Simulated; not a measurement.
Consider the redistribution: `C[Se][SnH]([Cl])[Cl]` + `[Cl][InH][GeH3]` → `C[Se][InH][Cl]` + `[Cl][SnH]([Cl])[GeH3]`.

Gas-phase electronic energies from the program, PBE0-D4/def2-TZVP geometries. CCSD(T)/CBS adds triple-zeta CCSD(T) − MP2 to the extrapolated MP2 energy (def2 sets, frozen cores). DFT in def2-TZVPP. B3LYP here is the variant with VWN-RPA as its local correlation; programs differ in this. Elements past krypton have def2 core potentials. For Ge, In, Se, Sn outer-core shells are correlated without core-valence functions, which leaves a few kJ/mol of doubt a bond. Scalar relativity is left out up to krypton. Each species was taken in one conformer, which may not be the lowest.

```tsv
species	B3LYP-D4 energy (Eh)
`C[Se][SnH]([Cl])[Cl]`	-3577.08850
`[Cl][InH][GeH3]`	-2729.94823
`C[Se][InH][Cl]`	-3092.64704
`[Cl][SnH]([Cl])[GeH3]`	-3214.39887
```

Work out ΔE.

ΔE = (-3092.64704) + (-3214.39887) − (-3577.08850) − (-2729.94823) = -0.00918 Eh = -24.1 kJ/mol. CCSD(T)/CBS gives -24.3 kJ/mol.

Largest T1 diagnostic among the species: 0.013.

Leaving LDA and LC-ωPBE aside and taking each functional with its dispersion term where it has one, the values, not all of them listed here, spread over 4.4 kJ/mol, from PBE-QIDH to revPBE-D4. In def2-TZVPP, CCSD(T) changes the Hartree–Fock value by +3.1 kJ/mol (the triples alone add +0.3 kJ/mol) and MP2 changes it by +3.5 kJ/mol.

Wall times of runs on species here (7 to 9 atoms): revPBE-D4/def2-TZVPP single point (4 runs), 1.2 to 4.1 s each on 2 to 4 threads; PBE0-D4/def2-TZVP vibrational analysis (4 runs), 85 s to 2.7 min each on 2 to 4 threads, plus one NVIDIA H100 GPU for one of the runs. They ran on AMD EPYC 7R13 or Intel Xeon 6975P-C (where recorded). Some hosts and some GPUs were shared, so the times are rough. The program was a development build.
